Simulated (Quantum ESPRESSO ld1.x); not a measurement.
The run below uses ld1.x (Quantum ESPRESSO 7.5).

```
 &input
    zed=86.0,
    iswitch=1,
    rel=2,
    dft='BLYP',
    config='[Hg] 6p4',
    rel_dist='average',
    verbosity='high',
    lsmall=.true.,
    prefix='ld1',
    max_out_wfc=37,
    file_charge='ld1.rho',
 /
```

Command: `OMP_NUM_THREADS=1 ld1.x < ld1.in > ld1.out`

Output (excerpt):

```
     Program LD1 v.7.5 starts

     --------------------------- All-electron run ----------------------------

     dirac relativistic calculation

     atomic number is 86.00
     dft =BLYP   lsd =0 sic =0 latt =0  beta=0.20 tr2=1.0E-14
     Exchange-correlation= BLYP
                           (   1   3   1   3   0   0   0)
     mesh =2133 r(mesh) =  99.64887 a.u. xmin = -8.00 dx = 0.00800
     1 Ry =  13.60569312 eV, c = 137.03599908

     n l j   nl                  e(Ry)          e(Ha)          e(eV)
     Spin orbit split results
     1 0 0.5 1S 1( 2.00)   -7238.449372531   -3619.224686266 -98484.1208490
     2 0 0.5 2S 1( 2.00)   -1317.957055731    -658.978527865 -17931.7192496
     2 1 0.5 2P 1( 2.00)   -1267.802861736    -633.901430868 -17249.3366772
     2 1 1.5 2P 1( 4.00)   -1065.500676312    -532.750338156 -14496.8752243
     3 0 0.5 3S 1( 2.00)    -324.240315356    -162.120157678  -4411.5142288
     3 1 0.5 3P 1( 2.00)    -301.560736006    -150.780368003  -4102.9428320
     3 1 1.5 3P 1( 4.00)    -255.804242589    -127.902121294  -3480.3940242
     4 0 0.5 4S 1( 2.00)     -78.368082435     -39.184041218  -1066.2520802
     4 1 0.5 4P 1( 2.00)     -68.386538024     -34.193269012   -930.4462501
     4 1 1.5 4P 1( 4.00)     -56.882691865     -28.441345932   -773.9284495
     3 2 1.5 3D 1( 4.00)    -219.119215054    -109.559607527  -2981.2687974
     3 2 2.5 3D 1( 6.00)    -209.543789679    -104.771894840  -2850.9884982
     5 0 0.5 5S 1( 2.00)     -16.207007788      -8.103503894   -220.5075744
     5 1 0.5 5P 1( 2.00)     -12.591860719      -6.295930360   -171.3209928
     5 1 1.5 5P 1( 4.00)     -10.181507159      -5.090753579   -138.5264619
     4 2 1.5 4D 1( 4.00)     -40.769506698     -20.384753349   -554.6973969
     4 2 2.5 4D 1( 6.00)     -38.627640140     -19.313820070   -525.5558178
     6 0 0.5 6S 1( 2.00)      -2.955991999      -1.477996000    -40.2183200
     5 2 1.5 5D 1( 4.00)      -5.010663760      -2.505331880    -68.1735535
     5 2 2.5 5D 1( 6.00)      -4.683861208      -2.341930604    -63.7271782
     4 3 2.5 4F 1( 6.00)     -17.592207054      -8.796103527   -239.3541705
     4 3 3.5 4F 1( 8.00)     -17.074618308      -8.537309154   -232.3120169
     6 1 0.5 6P 1( 1.33)      -2.057928586      -1.028964293    -27.9995448
     6 1 1.5 6P 1( 2.67)      -1.735541567      -0.867770783    -23.6132460
     Averaged results
     1 0     1S 1( 2.00)   -7238.449372531   -3619.224686266 -98484.1208490
     2 0     2S 1( 2.00)   -1317.957055731    -658.978527865 -17931.7192496
     2 1     2P 1( 6.00)   -1132.934738120    -566.467369060 -15414.3623752
     3 0     3S 1( 2.00)    -324.240315356    -162.120157678  -4411.5142288
     3 1     3P 1( 6.00)    -271.056407061    -135.528203531  -3687.9102935
     4 0     4S 1( 2.00)     -78.368082435     -39.184041218  -1066.2520802
     4 1     4P 1( 6.00)     -60.717307251     -30.358653626   -826.1010497
     3 2     3D 1(10.00)    -213.373959829    -106.686979915  -2903.1006179
     5 0     5S 1( 2.00)     -16.207007788      -8.103503894   -220.5075744
     5 1     5P 1( 6.00)     -10.984958346      -5.492479173   -149.4579722
     4 2     4D 1(10.00)     -39.484386763     -19.742193382   -537.2124494
     6 0     6S 1( 2.00)      -2.955991999      -1.477996000    -40.2183200
     5 2     5D 1(10.00)      -4.814582229      -2.407291114    -65.5057283
     4 3     4F 1(14.00)     -17.296442056      -8.648221028   -235.3300827
     6 1     6P 1( 4.00)      -1.843003906      -0.921501953    -25.0753456

     final scf error:  9.4E-15 reached in  27 iterations

     Etot =  -47242.653681 Ry,  -23621.326840 Ha, -642769.048294 eV

     Ekin =   56085.788988 Ry,   28042.894494 Ha,  763086.033528 eV
     Encl = -120344.537838 Ry,  -60172.268919 Ha,-1637370.850859 eV
     Eh   =   17865.991064 Ry,    8932.995532 Ha,  243079.191756 eV
     Exc  =    -849.895894 Ry,    -424.947947 Ha,  -11563.422719 eV

     normalization and overlap integrals

     s(1S/1S) =  1.000000  <r> =   0.0150  <r2> =    0.0003  r(max) =   0.0091
     LC norm =  0.89083004 + SC norm =  0.10916996 =  1.00000000
     s(2S/2S) =  1.000000  <r> =   0.0625  <r2> =    0.0047  r(max) =   0.0536
     LC norm =  0.97461107 + SC norm =  0.02538893 =  1.00000000
     s(2P/2P) =  1.000000  <r> =   0.0510  <r2> =    0.0033  r(max) =   0.0395
     LC norm =  0.97451498 + SC norm =  0.02548502 =  1.00000000
     s(2P/2P) =  1.000000  <r> =   0.0604  <r2> =    0.0045  r(max) =   0.0472
     LC norm =  0.97791824 + SC norm =  0.02208176 =  1.00000000
     s(3S/3S) =  1.000000  <r> =   0.1625  <r2> =    0.0304  r(max) =   0.1504
     LC norm =  0.99138533 + SC norm =  0.00861467 =  1.00000000
     s(3P/3P) =  1.000000  <r> =   0.1532  <r2> =    0.0275  r(max) =   0.1400
     LC norm =  0.99143897 + SC norm =  0.00856103 =  1.00000000
     s(3P/3P) =  1.000000  <r> =   0.1703  <r2> =    0.0337  r(max) =   0.1566
     LC norm =  0.99243374 + SC norm =  0.00756626 =  1.00000000
     s(4S/4S) =  1.000000  <r> =   0.3564  <r2> =    0.1435  r(max) =   0.3374
     LC norm =  0.99696744 + SC norm =  0.00303256 =  1.00000000
     s(4P/4P) =  1.000000  <r> =   0.3563  <r2> =    0.1446  r(max) =   0.3348
     LC norm =  0.99706705 + SC norm =  0.00293295 =  1.00000000
     s(4P/4P) =  1.000000  <r> =   0.3916  <r2> =    0.1742  r(max) =   0.3685
     LC norm =  0.99745127 + SC norm =  0.00254873 =  1.00000000
     s(3D/3D) =  1.000000  <r> =   0.1475  <r2> =    0.0255  r(max) =   0.1212
     LC norm =  0.99254319 + SC norm =  0.00745681 =  1.00000000
     s(3D/3D) =  1.000000  <r> =   0.1526  <r2> =    0.0272  r(max) =   0.1261
     LC norm =  0.99280210 + SC norm =  0.00719790 =  1.00000000
     s(5S/5S) =  1.000000  <r> =   0.7691  <r2> =    0.6620  r(max) =   0.7216
     LC norm =  0.99911475 + SC norm =  0.00088525 =  1.00000000
     s(5P/5P) =  1.000000  <r> =   0.8110  <r2> =    0.7398  r(max) =   0.7510
     LC norm =  0.99920479 + SC norm =  0.00079521 =  1.00000000
     s(5P/5P) =  1.000000  <r> =   0.8952  <r2> =    0.9012  r(max) =   0.8201
     LC norm =  0.99932953 + SC norm =  0.00067047 =  1.00000000
     s(4D/4D) =  1.000000  <r> =   0.3924  <r2> =    0.1777  r(max) =   0.3569
     LC norm =  0.99765600 + SC norm =  0.00234400 =  1.00000000
     s(4D/4D) =  1.000000  <r> =   0.4034  <r2> =    0.1876  r(max) =   0.3656
     LC norm =  0.99775249 + SC norm =  0.00224751 =  1.00000000
     s(6S/6S) =  1.000000  <r> =   1.8086  <r2> =    3.6605  r(max) =   1.6317
     LC norm =  0.99981887 + SC norm =  0.00018113 =  1.00000000
     s(5D/5D) =  1.000000  <r> =   1.0548  <r2> =    1.2721  r(max) =   0.9173
     LC norm =  0.99951614 + SC norm =  0.00048386 =  1.00000000
     s(5D/5D) =  1.000000  <r> =   1.0889  <r2> =    1.3564  r(max) =   0.9471
     LC norm =  0.99954343 + SC norm =  0.00045657 =  1.00000000
     s(4F/4F) =  1.000000  <r> =   0.4044  <r2> =    0.1937  r(max) =   0.3191
     LC norm =  0.99810296 + SC norm =  0.00189704 =  1.00000000
     s(4F/4F) =  1.000000  <r> =   0.4102  <r2> =    0.1992  r(max) =   0.3242
     LC norm =  0.99814225 + SC norm =  0.00185775 =  1.00000000
     s(6P/6P) =  1.000000  <r> =   2.0796  <r2> =    4.8680  r(max) =   1.8251
     LC norm =  0.99986464 + SC norm =  0.00013536 =  1.00000000
     s(6P/6P) =  1.000000  <r> =   2.3278  <r2> =    6.0947  r(max) =   2.0414
     LC norm =  0.99989185 + SC norm =  0.00010815 =  1.00000000

     LC charge = 83.37117401 + SC charge =  0.62882599 = 84.00000000

     ------------------------ End of All-electron run ------------------------
```

Run on one thread of a shared host, so times are rough (Intel(R) Xeon(R) Processor @ 2.60GHz): 0.71 s of CPU time, 1.1 s wall, 27 iterations on 2133 mesh points.
